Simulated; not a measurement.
Values are calculated unless marked as measured or tabulated.
Species: Es76+. Configuration: [Ne] 3s2 3p5 3d6 (not the ground configuration). Level of theory: Dirac Kohn-Sham, exchange-only B88, spin-unpolarised, spherical densities, point nucleus; open shells fill j = l - 1/2 first (a radial shooting solver on a logarithmic mesh with Libxc functionals). Some entries of the table are withheld. Estimate them.

orbital  occ.  eigenvalue (hartree)  <r> (bohr)  <r^2> (bohr^2)
1s1/2       2             -5334.920     0.01216       0.0002102
2s1/2       2             -1202.031     0.04997        0.003032
2p1/2       2             -1170.533     0.04002             (1)
2p3/2       4             -964.0284     0.05111             (2)
3s1/2       2                   (3)         (4)         0.01849
3p1/2       2             -441.3875      0.1180         0.01635
3p3/2       3             -388.4007      0.1356         0.02137
3d3/2       4             -371.0104      0.1156         0.01554
3d5/2       2             -360.3196      0.1207         0.01682
4s1/2       0             -233.2630      0.2447         0.06777
4p1/2       0             -227.6747      0.2381         0.06471
4p3/2       0             -207.6767      0.2623         0.07826
4d3/2       0                   (5)      0.2455             (6)
4d5/2       0                   (7)      0.2519             (8)
4f5/2       0             -189.1891         (9)         0.05470
4f7/2       0             -187.6392        (10)         0.05610

Answer. 
(1) 2p1/2 <r^2> (bohr^2): 0.002052
(2) 2p3/2 <r^2> (bohr^2): 0.003182
(3) 3s1/2 eigenvalue (hartree): -454.2523
(4) 3s1/2 <r> (bohr): 0.1266
(5) 4d3/2 eigenvalue (hartree): -200.3446
(6) 4d3/2 <r^2> (bohr^2): 0.06930
(7) 4d5/2 eigenvalue (hartree): -196.1632
(8) 4d5/2 <r^2> (bohr^2): 0.07279
(9) 4f5/2 <r> (bohr): 0.2211
(10) 4f7/2 <r> (bohr): 0.2241

The calculation behind this took 0.12 s of wall time on one thread (processor not recorded).
